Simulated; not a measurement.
Program: an electronic-structure code.

The input (input.yaml):

```yaml
crystal:
  periodic: [false, false, false]
  atoms:
    - { symbol: Si, position_ang: [-0.249878, -0.34352, -0.392961] }
    - { symbol: F, position_ang: [0.136325, 0.203028, 1.039882] }
    - { symbol: F, position_ang: [1.082948, -0.60527, -1.187008] }
    - { symbol: Cl, position_ang: [-1.408502, 0.980701, -1.352791] }
    - { symbol: F, position_ang: [-1.00019, -1.713571, -0.203008] }
    - { symbol: Br, position_ang: [1.577093, 3.266818, 2.629718] }
    - { symbol: H, position_ang: [1.044405, 1.989514, 2.369768] }
basis:
  gaussian: { orbitals: def2-SVP }
hamiltonian:
  xc: hf
neb:
  order_check: false
  images: 9
  f_tol: 0.05
  max_iterations: 8
  final_atoms:
    - { symbol: Si, position: [0.55187729, 0.49989554, -0.45470545] }
    - { symbol: F, position: [-0.94841108, 0.8521045, 2.6540683] }
    - { symbol: F, position: [1.23380523, -0.28362742, -1.64852249] }
    - { symbol: Cl, position: [-1.25178568, 1.17108693, -1.0505588] }
    - { symbol: F, position: [0.35097452, -0.57008069, 0.70975365] }
    - { symbol: Br, position: [1.87454134, 2.08013322, 0.22667669] }
    - { symbol: H, position: [-0.62880061, 0.02818792, 2.4668881] }
  initial_path: idpp
```

Launched with:

```bash
$ dft run input.yaml --threads 2 --pin off --max-ram 3072MiB --backend cpu --events-out ev --progress --plain --runs-dir out
```

Question: What happens when this is run?

Answer: The program refused the input.

```
Error: 7 input errors — fix all and re-run
  1. invalid value for `neb.final_atoms`: atom 0 takes position alone, and under basis.gaussian position_ang alone
  2. invalid value for `neb.final_atoms`: atom 1 takes position alone, and under basis.gaussian position_ang alone
  3. invalid value for `neb.final_atoms`: atom 2 takes position alone, and under basis.gaussian position_ang alone
  4. invalid value for `neb.final_atoms`: atom 3 takes position alone, and under basis.gaussian position_ang alone
  5. invalid value for `neb.final_atoms`: atom 4 takes position alone, and under basis.gaussian position_ang alone
  6. invalid value for `neb.final_atoms`: atom 5 takes position alone, and under basis.gaussian position_ang alone
  7. invalid value for `neb.final_atoms`: atom 6 takes position alone, and under basis.gaussian position_ang alone
```

Run time: the run behind this (7 atoms in its input) lasted 0.03 s of wall time on 2 threads of Arm Neoverse V1. The host was shared with other jobs. The program was a development build.
